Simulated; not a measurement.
Total energies of Ru2(CO)6Te2 (Te₂Ru₂C₆O₆) from the program at PBE0-D4/def2-SVP, gas phase (1 Eh = 27.2114 eV = 2625.5 kJ/mol). The reference geometry is relaxed at PBE-D4/def2-SVP.

```csv
atom,x (Å),y (Å),z (Å)
Ru1,0.066,0.868,-1.192
C2,-1.480,-0.034,-1.766
O3,-2.438,-0.586,-2.122
C4,0.187,2.154,-2.592
O5,0.255,2.901,-3.478
C6,1.251,-0.419,-1.880
O7,1.987,-1.210,-2.306
Ru8,0.039,-0.188,1.464
C9,0.114,-0.215,3.367
O10,0.150,-0.280,4.525
C11,-1.507,-1.230,1.221
O12,-2.465,-1.870,1.075
C13,1.226,-1.604,1.112
O14,1.963,-2.476,0.899
Te15,1.682,1.908,0.776
Te16,-1.031,2.281,0.897
```

```
                 state   geometry  energy (Eh)
      charge 0 singlet  reference  -1404.93314
      charge 1 doublet  reference  -1404.63502
     charge -1 doublet  reference  -1405.00295
free Ru atom (quintet)          –    -94.77040
 free C atom (triplet)          –    -37.76066
 free O atom (triplet)          –    -74.92490
free Te atom (triplet)          –   -267.98598
```

In the def2 sets Ru, Te take a core potential; there is no spin–orbit coupling.

Q: Work out the vertical ionisation energy to the doublet.

A: E(charge 1 doublet) − E(charge 0 singlet) = -1404.63502 − (-1404.93314) = 0.29812 Eh = 8.11 eV. For comparison, −ε of the highest occupied level is 6.78 eV at this level, 1.33 eV less.

Q: Work out the vertical electron affinity, to the doublet.

A: E(charge 0 singlet) − E(charge -1 doublet) = -1404.93314 − (-1405.00295) = 0.06981 Eh = 1.90 eV. The basis lacks diffuse functions, which makes affinities too small.

Q: Give the fundamental gap IE − EA, the Mulliken electronegativity (IE + EA)/2 and the hardness (IE − EA)/2.

A: From the values in Eh: IE − EA = 0.29812 − 0.06981 = 0.22831 Eh = 6.21 eV; (IE + EA)/2 = 5.01 eV; (IE − EA)/2 = 3.11 eV. The HOMO–LUMO gap of the same run is 3.51 eV, 2.70 eV smaller than the fundamental gap.

Q: What is the binding energy per atom against free atoms?

A: Atoms: 2 × (-94.77040) + 6 × (-37.76066) + 6 × (-74.92490) + 2 × (-267.98598) = -1401.62612 Eh. Binding: -1401.62612 − (-1404.93314) = 3.30702 Eh = 89.99 eV, or 5.62 eV for each of 16 atoms (no zero-point energy, no counterpoise term).

The restricted singlet is unstable towards broken spin symmetry in Hartree–Fock (as tested in another run); at PBE0-D4/def2-SVP this wasn't settled.

Timing: 3 timed runs behind this (PBE0-D4/def2-SVP single point; inputs of 16 atoms) took 21 to 46 s of wall time each, on 4 threads of Arm Neoverse V1. Launch command: `dft run in.yaml --threads 4 --pin off --events-out ev --progress --plain --max-ram 6963MiB`. The hosts were shared, so the times are rough. The program was a development build.
